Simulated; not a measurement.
The numbers below are computed, except where a source is named.
The chlorine ion Cl11+, 6 electrons, occupied as [He] 2s2 2p2 (the NIST ground configuration). Level of theory: non-relativistic Kohn-Sham, LDA (Slater exchange, Perdew-Wang correlation), spin-unpolarised, spherical densities, point nucleus (a radial shooting solver on a logarithmic mesh with Libxc functionals).

Normalised radial functions P(r) = r R(r), r in bohr:

```
   r/bohr * 1s, o 2s, + 2p (the largest magnitude, 2.98, reaches the edge; | marks zero, & curves that meet)
 0.008042                             +  o     *
 0.009981                             +  o      *
  0.01249                             +   o       *
  0.01562                             +    o         *
  0.01939                             |+   o           *
  0.02426                             |+    o             *
  0.03035                             |+     o              *
  0.03766                             | +    o                 *
  0.04712                             | +    o                  *
  0.05895                             |   +  o                   *
  0.07316                             |    +o                   *
  0.09153                             |   o  +                *
   0.1145                             |o       +           *
   0.1421                           o |          +     *
   0.1778                      o      |           *+
   0.2224                  o          |      *      +
   0.2761               o             |   *          +
   0.3454              o              | *           +
   0.4321               o             *           +
   0.5406                  o          *        +
   0.6709                      o      *     +
   0.8394                          o  *  +
     1.05                            o*+
    1.303                             &
     1.63                             &
     2.04                             &
    2.532                             &
    3.167                             &
```

1s: eigenvalue -3179.0 eV, 0 radial nodes, <r> = 0.0913 bohr, 90 % of the charge inside 0.163 bohr. 2s: eigenvalue -598.38 eV, 1 radial node at r = 0.123 bohr, <r> = 0.404 bohr, 90 % of the charge inside 0.621 bohr. 2p: eigenvalue -555.10 eV, 0 radial nodes, <r> = 0.353 bohr, 90 % of the charge inside 0.572 bohr.

The calculation behind this needed 0.04 s (wall time) on one thread (processor not recorded).
